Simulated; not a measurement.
`C=N[SiH2]Br` + HCl → `C=N[SiH2]Cl` + HBr at 500 K and 1 bar (ligand exchange at the Si–Br bond).

Program: an electronic-structure code. Geometries: PBE0-D4/def2-TZVP. ΔE: electronic, gas phase. CBS: MP2 limit from def2 TZ/QZ plus the TZ coupled-cluster correction, frozen cores. This one scheme is used for every species. For Br outer-core shells are correlated without core-valence functions, which leaves a few kJ/mol of doubt a bond. Scalar relativity is left out up to krypton. One conformer a species, not always the lowest.

```csv
species,CCSD(T)/CBS energy (Eh),H − E (kJ/mol),S (J/(mol·K))
`C=N[SiH2]Br`,-2957.59030,166.0,378.4
HCl,-460.38127,32.5,201.9
`C=N[SiH2]Cl`,-844.05696,167.3,362.6
HBr,-2573.91920,30.5,213.7
```

H − E and S are ideal-gas, rigid-rotor, harmonic terms from PBE0-D4/def2-TZVP, for one conformer and one mirror image of each species. 1 Eh = 2625.50 kJ/mol, R = 8.31446 J/(mol·K).

**Question.** By hand: ΔE, ΔH, ΔS and ΔG.

**Answer.** ΔE = (-844.05696) + (-2573.91920) − (-2957.59030) − (-460.38127) = -0.00459 Eh = -12.1 kJ/mol. Δ(H − E) = 167.3 + 30.5 − 166.0 − 32.5 = -0.7, so ΔH = -12.8 kJ/mol. ΔS = 362.6 + 213.7 − 378.4 − 201.9 = -4.0 J/(mol·K). ΔG = -12.8 − 500 × (-4.0)/1000 = -10.8 kJ/mol.

**Question.** By hand: the equilibrium constant, and the temperature at which ΔG would vanish if ΔH and ΔS stayed fixed.

**Answer.** log₁₀ K = −ΔG/(RT ln 10) = 1.1. ΔG = 0 at ΔH/ΔS = 3200 K, far beyond where these terms or the molecules hold.

The number of gas molecules stays the same, so ΔS is small and ΔH decides. A doubt of 5 kJ/mol in ΔE shifts log₁₀ K by 0.5 here. Other conformers and mirror images would add mixing entropy, several J/(mol·K) or more a flexible species. These are equilibria of isolated gas molecules and say nothing of rates. Largest T1 diagnostic: 0.012 (customary marks: 0.02 for closed shells, 0.045 for open ones).

Wall-clock times of runs on species here (2 to 8 atoms): PBE0-D4/def2-TZVP relaxation (4 runs), 0.65 to 37 s each; PBE0-D4/def2-TZVP vibrational analysis (4 runs), 1.5 s to 2 min each. They ran on 2 to 4 threads of various AMD EPYC and Arm Neoverse processors (where recorded). Some hosts were shared with other jobs. The program was a development build.
